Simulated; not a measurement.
Bk40+, configuration [Kr] 4d10 4f11.

Calculated with a radial shooting solver on a logarithmic mesh with Libxc functionals: scalar-relativistic Kohn-Sham, PBE, spin-unpolarised, spherical densities, finite nucleus; Fermi nuclear charge, rms radius 5.82 fm (estimated from 0.836 A^(1/3) + 0.57 fm).

Energy parts (hartree):
total: -31170.2676
kinetic: 37639.0912
electron-nucleus: -76531.3033
Hartree: 8181.9924
exchange-correlation: -460.0479

Orbitals (lengths in bohr, moments of r in powers of bohr; <r^-3> diverges for s and p1/2):
orbital,occ.,eigenvalue (hartree),<r^2>,<r^-3>
1s,2,-4908.218,0.0002247,-
2s,2,-980.8811,0.003330,-
2p,6,-809.4240,0.003066,59750
3s,2,-291.1846,0.02124,-
3p,6,-244.0616,0.02322,14900
3d,10,-206.6147,0.01938,1575
4s,2,-112.8847,0.09342,-
4p,6,-97.04453,0.1085,4290
4d,10,-82.52723,0.1138,429.3
4f,11,-68.07702,0.1018,102.5

The highest occupied level is 4f at -1852.5 eV. For comparison, the ionisation energy in NIST's Atomic Spectra Database is 1800 eV (theoretical). In exact Kohn-Sham theory the highest level is minus the ionisation energy, but local and semilocal functionals leave it too shallow, through self-interaction and a potential that decays too fast; potentials with the right tail come closer.

Beside tabulated values, note that spin-unpolarised runs miss the spin-polarisation part of the exchange energy of open shells, and scalar-relativistic runs lack spin-orbit coupling.

Cost: the run behind this took 0.14 s of wall time on one thread (processor not recorded).
